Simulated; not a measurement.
## Relative stability

The two ends of one reaction step of C₂H₁₀OSi, singlet (PBE0-D4/def2-TZVP).

A:

Si1  (-0.647, 0.510, -0.269)
O2  (0.390, 1.590, 0.443)
C3  (-1.181, -0.810, 0.936)
C4  (0.283, -0.205, -1.708)
H5  (-1.866, 1.233, -0.744)
H6  (2.463, 0.193, 1.221)
H7  (2.966, -0.317, 1.436)
H8  (0.043, 2.138, 1.148)
H9  (-1.708, -0.381, 1.793)
H10  (-1.860, -1.520, 0.454)
H11  (-0.319, -1.366, 1.313)
H12  (-0.336, -0.921, -2.255)
H13  (0.589, 0.580, -2.403)
H14  (1.182, -0.725, -1.366)
(Å)

B:

Si1  (-0.220, -0.169, 0.326)
O2  (1.422, 2.834, 0.089)
C3  (-1.192, -1.689, 0.816)
C4  (0.431, -0.270, -1.420)
H5  (-1.091, 1.037, 0.474)
H6  (1.742, 2.234, 0.768)
H7  (0.917, 0.011, 1.281)
H8  (0.478, 2.900, 0.255)
H9  (-1.563, -1.608, 1.840)
H10  (-2.052, -1.829, 0.156)
H11  (-0.570, -2.585, 0.752)
H12  (-0.388, -0.372, -2.136)
H13  (0.992, 0.635, -1.663)
H14  (1.095, -1.130, -1.540)
(Å)

Computed with an electronic-structure code (basis: def2-TZVPP); correlated methods freeze the cores. B3LYP uses VWN-RPA correlation.

(1) Which structure is lower at CCSD(T), and by how much? (Judge from chemistry; the value comes from the calculation.)

The T1 diagnostic stays at or below 0.010.

Answers

(1) By the calculation: A, by 69.0 kJ/mol (electronic energy, against the other). By their contacts, A is a complex of C₂H₈OSi (C[SiH](C)O) + H₂ and B is a complex of C₂H₈Si (C[SiH2]C) + H₂O.

All methods give the same order:

| method | E(B) − E(A) (kJ/mol) |
| --- | --- |
| SPW92 | 62.5 |
| PBE-D4 | 63.5 |
| BLYP-D4 | 72.4 |
| r2SCAN-D4 | 73.4 |
| B97M-V | 70.0 |
| PBE0-D4 | 64.1 |
| B3LYP-D4 | 71.9 |
| r2SCAN0-D4 | 71.8 |
| BHLYP-D4 | 73.1 |
| CAM-B3LYP-D4 | 72.9 |
| wB97X-V | 69.5 |
| wB97M-V | 70.9 |
| B2PLYP | 72.0 |
| PBE-QIDH | 68.5 |
| RPA on PBE | 67.5 |
| HF | 70.9 |
| MP2 | 75.2 |
| CCSD | 68.1 |
| CCSD(T) | 69.0 |

For scale, one of the runs: CCSD(T)/def2-TZVPP, 275 basis functions, launched by `dft run in.yaml --threads 8 --pin off --events-out ev --progress --plain --max-ram 19148MiB`. Hardware: 8 CPU threads of an Intel Xeon 6975P-C, shared host. Wall time 24 s; peak host memory 8.3 GiB.
